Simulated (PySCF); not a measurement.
Isomers of CH4N2Si. Gas-phase values, no solvent. One relaxed conformer stands for each flexible species; it need not be the lowest. Strings in code marks are SMILES. All members: neutral, multiplicity 1. Level: B3LYP-D3(BJ)/def2-TZVP (PySCF). B3LYP has the VWN-RPA correlation part, as in Gaussian. Delta-SCF ions had no search for a lower state.  The removal energy is E(N − 1 electrons) − E(N electrons) at the parent's geometry; ε(HOMO) is measured against the vacuum level.

```tsv
species	−ε(HOMO) (eV)	vertical ionisation energy (Delta-SCF) (eV)
`N=C=[SiH]N` (C–Si–N–H torsion 91°)	5.46	7.71
`[H]/N=C\N=[SiH2]` (N–C–N–Si torsion 87°)	6.78	8.97
`[H]/N=[SiH]/N=C` (C–N–Si–N torsion 59°)	6.86	9.06
`[H]/N=C\[SiH]=N\[H]` (N–C–Si–N torsion 0°)	7.43	9.77
`N=C=N[SiH3]`	7.48	9.88
`N#CN[SiH3]`	7.59	withheld
`N#C[SiH2]N` (C–Si–N–H torsion 74°)	8.09	10.67
```

**Question.** Fit vertical ionisation energy (Delta-SCF) = a + b·x to the 6 complete rows by least squares, with x = −ε(HOMO) in eV. Give a, b and the rms residual, and predict the withheld value.

**Answer.** Means of the 6 rows: x̄ = 7.0167, ȳ = 9.3433 eV. Σ(x − x̄)² = 4.0413 and Σ(x − x̄)(y − ȳ) = 4.5243, so b = 1.120 and a = ȳ − b·x̄ = 1.485 eV. The rms residual is 0.094 eV. At x = 7.59 the line gives 9.99 eV. The run for `N#CN[SiH3]` gave 10.06 eV, so the line is off by 0.07 eV, within twice the rms residual.

Codes: PySCF.
